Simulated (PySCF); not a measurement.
Someone meant to run CASSCF(7,5)/def2-SVP (PySCF) on BaCl (SMILES [Cl][Ba]), doublet, at a GFN2-xTB geometry (such geometries of metal compounds can be far from the true shape) (the spin is typed, not shown lowest) (core potentials on Ba).

Input for PySCF:
```python
from pyscf import gto, scf, mcscf
import numpy

mol = gto.M(
    atom='''
Ba   -0.00000000   -0.00000000   -0.58554173
Cl    0.00000000    0.00000000    1.92884336
''',
    basis='def2-svp',
    ecp={'Ba': 'def2-svp'},
    spin=1,
    verbose=4,
)

mf = scf.ROHF(mol)
mf.kernel()
mc = mcscf.CASSCF(mf, 7, 5)
mc.fix_spin_(ss=0.75)
mc.kernel()
occ = numpy.linalg.eigvalsh(mc.fcisolver.make_rdm1(mc.ci, mc.ncas, mc.nelecas))[::-1]
ss = mc.fcisolver.spin_square(mc.ci, mc.ncas, mc.nelecas)[0]
print('natural occupations', occ.round(4), ' <S^2>', round(ss, 4))
```

It wrote (shortened):

```
PySCF version 2.14.0

[INPUT] verbose = 4
[INPUT] num. atoms = 2
[INPUT] num. electrons = 27
[INPUT] charge = 0
[INPUT] spin (= nelec alpha-beta = 2S) = 1
[INPUT] symmetry False subgroup None
[INPUT] Mole.unit = angstrom
[INPUT] Symbol           X                Y                Z      unit          X                Y                Z       unit  Magmom
[...]
nuclear repulsion = 35.7781813987769
number of shells = 17
number of NR pGTOs = 85
number of NR cGTOs = 41
basis = def2-svp
ecp = {'Ba': 'def2-svp'}

******** <class 'pyscf.scf.rohf.ROHF'> ********
method = ROHF
initial guess = minao
damping factor = 0
level_shift factor = 0
DIIS = <class 'pyscf.scf.diis.CDIIS'>
diis_start_cycle = 1
diis_space = 8
diis_damp = 0
SCF conv_tol = 1e-09
SCF conv_tol_grad = None
SCF max_cycles = 50
direct_scf = True
direct_scf_tol = 1e-13
num. doubly occ = 13  num. singly occ = 1
Set gradient conv threshold to 3.16228e-05
init E= -474.416360608378
[...]
cycle= 1 E= -484.476125096236  delta_E= -10.1  |g|= 0.404  |ddm|= 1.53
[...]
cycle= 2 E= -484.509889756452  delta_E= -0.0338  |g|= 0.126  |ddm|= 0.815
[...]
cycle= 3 E= -484.514409450243  delta_E= -0.00452  |g|= 0.018  |ddm|= 0.178
[...]
cycle= 4 E= -484.514584418139  delta_E= -0.000175  |g|= 0.00263  |ddm|= 0.0439
[...]
cycle= 5 E= -484.514603825045  delta_E= -1.94e-05  |g|= 0.00104  |ddm|= 0.0225
[...]
cycle= 6 E= -484.51460742007  delta_E= -3.6e-06  |g|= 0.000447  |ddm|= 0.00705
[...]
cycle= 7 E= -484.514608957898  delta_E= -1.54e-06  |g|= 0.000136  |ddm|= 0.00609
[...]
cycle= 8 E= -484.514609086443  delta_E= -1.29e-07  |g|= 1.53e-05  |ddm|= 0.00223
[...]
cycle= 9 E= -484.514609086955  delta_E= -5.12e-10  |g|= 3.63e-06  |ddm|= 0.000132
[...]
Extra cycle  E= -484.51460908697  delta_E= -1.49e-11  |g|= 1.48e-06  |ddm|= 1.42e-05
converged SCF energy = -484.51460908697

******** <class 'pyscf.mcscf.mc1step.CASSCF'> ********
CAS (3e+2e, 7o), ncore = 11, nvir = 23
max_cycle_macro = 50
max_cycle_micro = 4
conv_tol = 1e-07
conv_tol_grad = None
orbital rotation max_stepsize = 0.02
orbital rotation threshold for CI restart = 0.01
augmented hessian ah_max_cycle = 30
augmented hessian ah_conv_tol = 1e-12
augmented hessian ah_linear dependence = 1e-14
augmented hessian ah_level shift = 1e-08
augmented hessian ah_start_tol = 2.5
augmented hessian ah_start_cycle = 3
augmented hessian ah_grad_trust_region = 3
kf_trust_region = 3
kf_interval = 4
ci_response_space = 4
ci_grad_trust_region = 3
with_dep4 0
natorb = False
[...]
CASCI E = -484.514788037593  S^2 = 0.7500000
[...]
macro iter   2 ( 21 JK    4 micro), CASSCF E = -484.517327345628  dE = -1.93871454e-03  S^2 = 0.7500000
               |grad[o]|=0.00325  |grad[c]|=0.00901  |ddm|=0.0207  |maxRot[o]|=0.282
macro iter   3 ( 21 JK    4 micro), CASSCF E = -484.522672843525  dE = -5.34549790e-03  S^2 = 0.7500000
               |grad[o]|=0.00583  |grad[c]|=0.0152  |ddm|=0.0335  |maxRot[o]|=0.311
macro iter   4 ( 21 JK    4 micro), CASSCF E = -484.534291948435  dE = -1.16191049e-02  S^2 = 0.7500000
               |grad[o]|=0.00758  |grad[c]|=0.0219  |ddm|=0.00903  |maxRot[o]|=0.303
macro iter   5 ( 21 JK    4 micro), CASSCF E = -484.543724173994  dE = -9.43222556e-03  S^2 = 0.7500000
               |grad[o]|=0.0119  |grad[c]|=0.0125  |ddm|=0.00611  |maxRot[o]|= 0.31
macro iter   6 ( 21 JK    4 micro), CASSCF E = -484.547213599417  dE = -3.48942542e-03  S^2 = 0.7500000
               |grad[o]|=0.00818  |grad[c]|=0.00585  |ddm|=0.00195  |maxRot[o]|=0.304
macro iter   7 ( 21 JK    4 micro), CASSCF E = -484.548380115577  dE = -1.16651616e-03  S^2 = 0.7500000
               |grad[o]|=0.00312  |grad[c]|= 0.01  |ddm|=0.00229  |maxRot[o]|=0.203
macro iter   8 ( 21 JK    4 micro), CASSCF E = -484.552293006340  dE = -3.91289076e-03  S^2 = 0.7500000
               |grad[o]|=0.00398  |grad[c]|=0.0113  |ddm|=0.00399  |maxRot[o]|=0.295
macro iter   9 ( 18 JK    4 micro), CASSCF E = -484.553713387065  dE = -1.42038073e-03  S^2 = 0.7500000
               |grad[o]|=0.00433  |grad[c]|=0.00984  |ddm|=0.00506  |maxRot[o]|=  0.2
macro iter  10 ( 12 JK    4 micro), CASSCF E = -484.553734504111  dE = -2.11170459e-05  S^2 = 0.7500000
               |grad[o]|=0.000951  |grad[c]|=0.00114  |ddm|=0.00111  |maxRot[o]|=0.0373
macro iter  11 (  3 JK    1 micro), CASSCF E = -484.553734731701  dE = -2.27589794e-07  S^2 = 0.7500000
               |grad[o]|=0.000121  |grad[c]|=0.000385  |ddm|=0.000101  |maxRot[o]|=0.00243
macro iter  12 (  3 JK    1 micro), CASSCF E = -484.553734790703  dE = -5.90017066e-08  S^2 = 0.7500000
               |grad[o]|=6.04e-05  |grad[c]|=0.000214  |ddm|=4.89e-05  |maxRot[o]|=0.0012
1-step CASSCF converged in  12 macro (204 JK  42 micro) steps
CASSCF canonicalization
Density matrix diagonal elements [1.98225869 1.98259166 0.99997561 0.00657084 0.01087862 0.01138322
 0.00634136]
CASSCF energy = -484.553734790703
CASCI E = -484.553734790703  E(CI) = -5.27233930368243  S^2 = 0.7500000
natural occupations [1.9826 1.9823 1.     0.0122 0.0114 0.0063 0.0052]  <S^2> 0.75
```

**Question.** What went wrong, and how is it mended?

**Answer.** The numbers of orbitals and electrons are swapped; PySCF takes orbitals first. The run ends without an error, but with the wrong result: -484.55373 Eh against -484.52221 Eh for the correct input (-19.78 kcal/mol). Mend: CASSCF(mf, 5, 7).
```diff
 mf.kernel()
-mc = mcscf.CASSCF(mf, 7, 5)
+mc = mcscf.CASSCF(mf, 5, 7)
 mc.fix_spin_(ss=0.75)
```
